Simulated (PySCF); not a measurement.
AlFH₄N₂. Atoms are numbered in the order given.

```xyz
8

Al     0.0000     0.0000     0.0240
F      0.0000     0.0000     1.6910
N      0.0000    -1.5564    -0.8043
H      0.0000    -1.6967    -1.8070
H      0.0000    -2.4504    -0.3281
N      0.0000     1.5564    -0.8043
H      0.0000     1.6967    -1.8070
H      0.0000     2.4504    -0.3281
```
Charge 0, spin multiplicity 1.

Geometry: PBE0-D3(BJ)/def2-SVP. Other conformers were not sampled.

All values below come from ωB97X/def2-TZVPD (PySCF).

ESP charges are fitted to the potential on shells at 1.4 to 2.0 van der Waals radii. Atomic charges (e):

```
atom  meta-Löwdin  ESP fit    IAO
----  -----------  -------  -----
Al1          1.18     1.61   1.35
F2          -0.56    -0.52  -0.58
N3          -0.77    -1.51  -0.93
H4           0.23     0.49   0.27
H5           0.23     0.47   0.27
N6          -0.77    -1.51  -0.93
H7           0.23     0.49   0.27
H8           0.23     0.47   0.27
```
